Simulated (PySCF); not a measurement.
Spectrum to structure. Theory: TDDFT CAM-B3LYP/def2-SVPD, vertical, gas phase, core orbitals frozen in the response in PySCF 2.14.0, density-fitted response routines. Geometries: PBE0-D3(BJ)/def2-SVP, one conformer each. Relativistic effects are left out although some hold elements past zinc.

```
state  E (eV)       f  main configurations (H = HOMO, L = LUMO)
   S1    5.49  0.0080                                 H→L (93%)
   S2    6.26   0.025                   H-2→L (82%), H-1→L (9%)
   S3    6.34  0.0050                               H→L+1 (88%)
   S4    6.76  0.0056                  H→L+2 (58%), H→L+3 (14%)
   S5    6.88   0.018                               H-1→L (72%)
   S6    7.04   0.010                  H→L+4 (45%), H→L+3 (43%)
   S7    7.15   0.063     H→L+4 (26%), H→L+3 (22%), H→L+2 (12%)
   S8    7.18   0.197              H-1→L+1 (54%), H-1→L+2 (19%)
   S9    7.34   0.133   H→L+5 (40%), H-1→L+2 (22%), H→L+2 (12%)
  S10    7.40   0.103    H→L+5 (37%), H-1→L+2 (16%), H→L+3 (9%)
```

Triplets computed (Tamm–Dancoff): 4.35, 5.41, 6.06, 6.12 eV.

Orbital energies (eV): HOMO-3 -10.18, HOMO-2 -8.72, HOMO-1 -8.44, HOMO -7.78, LUMO 0.23, LUMO+1 1.42, LUMO+2 1.66.

Problem. Which candidate is it? All have the formula C5H14GaN.
A. `CC[C@@H]1C[C@H]1[GaH2-][NH3+]`
B. `C=CC[N+](C)(C)[GaH3-]`
C. `C=CC[C@@H](C)[GaH2-][NH3+]`
D. `C[N+](C)([GaH3-])C1CC1`
E. `C[N+]1(C)CC[CH2][GaH2-]1`

Solution. C. Its S1, at 5.49 eV, is the lowest among the candidates; the nearest of the others has S1 at 5.92 eV. S1 is HOMO→LUMO (93%). Löwdin shares by element: HOMO carbon 50% or more, gallium 21% (atoms not listed hold the other 29%); LUMO hydrogen 38% or more, gallium 33% (atoms not listed hold the other 29%). At the same level the other candidates give, for their lowest levels:
- `CC[C@@H]1C[C@H]1[GaH2-][NH3+]`: 5.92 eV (f 0.015); 6.39 eV (f 0.018); 6.81 eV (f 0.017); 7.03 eV (f 0.032); 7.15 eV (f 0.029); T1 5.79 eV; HOMO -8.05, LUMO 0.35 eV
- `C=CC[N+](C)(C)[GaH3-]`: 6.76 eV (f 0.007); 6.78 eV (f 0.007); 6.98 eV (f 0.034); 7.27 eV (f 0.102); 7.27 eV (f 0.109); T1 4.33 eV; HOMO -8.81, LUMO 0.53 eV
- `C[N+](C)([GaH3-])C1CC1`: 6.97 eV (f 0.001); 6.99 eV (f 0.002); 7.28 eV (f 0.115); 7.33 eV (f 0.126); 7.95 eV (f 0.001); T1 6.52 eV; HOMO -8.84, LUMO 0.98 eV
- `C[N+]1(C)CC[CH2][GaH2-]1`: 6.38 eV (f 0.022); 6.56 eV (f 0.009); 6.73 eV (f 0.005); 7.15 eV (f 0.104); 7.28 eV (f 0.095); T1 6.03 eV; HOMO -8.11, LUMO 0.93 eV

Shape of the structure used: `[CH2:1]=[CH:2][CH2:3][C@@H:4]([CH3:5])[GaH2-:6][NH3+:7]`: C1–C2–C3–C4 -112°, C2–C3–C4–C5 -72°, C3–C4–Ga6–N7 159°.

Timing: 5 timed runs behind this (TDDFT CAM-B3LYP/def2-SVPD; inputs of 21 atoms) needed 14 to 26 min of wall time each (median 18 min), on one thread of Arm Neoverse N1 or Intel Xeon at 2.5 GHz (where recorded). Some hosts were shared with other jobs.
